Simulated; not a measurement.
Program: an electronic-structure code. Geometries: PBE0-D4/def2-TZVP. ΔE: electronic, gas phase. CCSD(T)/CBS adds triple-zeta CCSD(T) − MP2 to the extrapolated MP2 energy (def2 sets, frozen cores). This one scheme is used for every species. Each species was taken in one conformer, which may not be the lowest.

Reaction (formal exchange of groups at a B–C bond): `CCBCN` + `C#CC` → `C#CCBCC` + CH₃NH₂

| species | HF/def2-QZVPP energy (Eh) |
| --- | --- |
| `CCBCN` | -198.63079 |
| `C#CC` | -115.91711 |
| `C#CCBCC` | -219.28414 |
| CH₃NH₂ | -95.26228 |

(1) Work out ΔE.

Largest T1 diagnostic among the species: 0.011.

Results:

(1) ΔE = (-219.28414) + (-95.26228) − (-198.63079) − (-115.91711) = 0.00148 Eh = +3.9 kJ/mol. CCSD(T)/CBS gives -3.0 kJ/mol.

In def2-TZVPP, CCSD(T) changes the Hartree–Fock value by −7.8 kJ/mol (the triples alone add −2.0 kJ/mol) and MP2 changes it by −11.8 kJ/mol. The D4 term adds −4.0 kJ/mol with B3LYP and −2.4 kJ/mol with PBE0; it sums over pairs of atoms, weighted by their polarisabilities, and B3LYP, whose exchange is more repulsive, gets the larger term.

B3LYP here is the variant with VWN-RPA as its local correlation; programs differ in this.

Wall-clock times of runs on species here (7 to 15 atoms): PBE0-D4/def2-TZVPP single point (4 runs), 0.75 to 16 s each; CCSD(T)/def2-TZVPP single point (4 runs), 7 s to 20 min each. They ran on 2 to 4 threads of Arm Neoverse V1 or Intel Xeon at 2.5 GHz (where recorded). Some hosts were shared with other jobs. The program was a development build.
